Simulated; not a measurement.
Results of a calculation; reference values are marked as such.
Q: All-electron atom: Th2+ in [Rn] 5f1 6d1 (the NIST ground configuration). Code: a radial shooting solver on a logarithmic mesh with Libxc functionals. Model: Dirac Kohn-Sham, PBE, spin-unpolarised, spherical densities, point nucleus; open shells fill j = l - 1/2 first. Some entries of the table are withheld. Estimate them.

orbital  occ.  eigenvalue (eV)  <r^2> (bohr^2)
1s1/2       2        -109825.5       0.0002780
2s1/2       2        -20348.66             (1)
2p1/2       2        -19602.94        0.002849
2p3/2       4        -16167.98        0.004017
3s1/2       2        -5104.459         0.02660
3p1/2       2        -4766.868         0.02397
3p3/2       4        -3980.077         0.03013
3d3/2       4        -3443.245         0.02268
3d5/2       6        -3281.894         0.02432
4s1/2       2        -1289.070             (2)
4p1/2       2              (3)          0.1243
4p3/2       4              (4)          0.1525
4d3/2       4              (5)             (6)
4d5/2       6              (7)             (8)
4f5/2       6        -341.0981          0.1589
4f7/2       8        -331.5461          0.1636
5s1/2       2        -289.9662          0.5452
5p1/2       2        -232.6703          0.5975
5p3/2       4        -186.3356          0.7344
5d3/2       4              (9)          0.9558
5d5/2       6             (10)           1.017
6s1/2       2         -55.4917           2.697
6p1/2       2         -39.3492           3.407
6p3/2       4         -31.8520           4.338
6d3/2       1         -13.9747           9.114
5f5/2       1         -13.7179           3.365
6d5/2       0         -13.3824           9.788
5f7/2       0         -13.1229           3.576

A: 
(1) 2s1/2 <r^2> (bohr^2): 0.004113
(2) 4s1/2 <r^2> (bohr^2): 0.1241
(3) 4p1/2 eigenvalue (eV): -1138.230
(4) 4p3/2 eigenvalue (eV): -935.4802
(5) 4d3/2 eigenvalue (eV): -694.5637
(6) 4d3/2 <r^2> (bohr^2): 0.1530
(7) 4d5/2 eigenvalue (eV): -657.0875
(8) 4d5/2 <r^2> (bohr^2): 0.1621
(9) 5d3/2 eigenvalue (eV): -102.8525
(10) 5d5/2 eigenvalue (eV): -96.0764

Time and hardware: the run behind this took 0.29 s of wall time on one thread (processor not recorded).
